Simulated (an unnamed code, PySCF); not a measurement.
Reaction: I2 (SMILES II) → 2 I (doublet) (the I-I bond breaks)
Each species at its own B3LYP-D3(BJ)/def2-TZVP minimum (unnamed code).

Total energies in hartree (unnamed code). Open shells are spin-unrestricted; no spin-orbit coupling. Correlated methods leave the cores frozen (noble-gas shells, and filled d and f shells in the p block). Past Kr the def2 sets carry scalar-relativistic core potentials. Spin-orbit terms, left out, reach several kcal/mol for Br and I, and more for heavier atoms.

```csv
species,HF/def2-TZVPP,CCSD(T)/def2-TZVPP,HF/def2-QZVPP,CCSD(T)/def2-QZVPP,CCSDT(Q)/def2-TZVPP
"1: I2 (molecular iodine, SMILES II)",-593.33907,-593.65251,-593.34289,-593.69855,-593.65412
2: I (doublet),-296.65857,-296.79430,-296.65973,-296.81374,-296.79495
```

Problem. Work out the bond dissociation energy (enthalpy at 298 K, rigid-rotor harmonic-oscillator terms from PySCF's Hessians at B3LYP-D3(BJ)/def2-TZVP) in kJ/mol: take Hartree-Fock from def2-QZVPP, extrapolate the CCSD(T) correlation energy as X^-3 (X = 3, 4), and add CCSDT(Q) - CCSD(T) in def2-TZVPP. The further terms named in the bracket sum to +0.00039 hartree. 1 hartree = 2625.5 kJ/mol.

Solution. 
Species 1: correlation (64·(-0.35566) - 27·(-0.31344))/37 = -0.38647; step -0.00161; E1 = -593.34289 + (-0.38647) + (-0.00161) = -593.73097
Species 2: correlation (64·(-0.15401) - 27·(-0.13573))/37 = -0.16735; step -0.00065; E2 = -296.65973 + (-0.16735) + (-0.00065) = -296.82773
-1·E1 +2·E2 +0.00039 = 0.07590 hartree = 199.3 kJ/mol. From measured enthalpies of formation at 298 K: 36.1 kcal/mol (Active Thermochemical Tables 1.112 (ions: stationary electron), as tabulated in the package chemicals). The calculations leave out spin-orbit terms. The composite differs from it by +48.2 kJ/mol; core and spin-orbit terms are not in it. Most of the gap is the missing spin-orbit coupling: it lowers the ground level (2P3/2) of each free iodine atom far more than it lowers closed-shell I2, so leaving it out makes the bond look too strong.
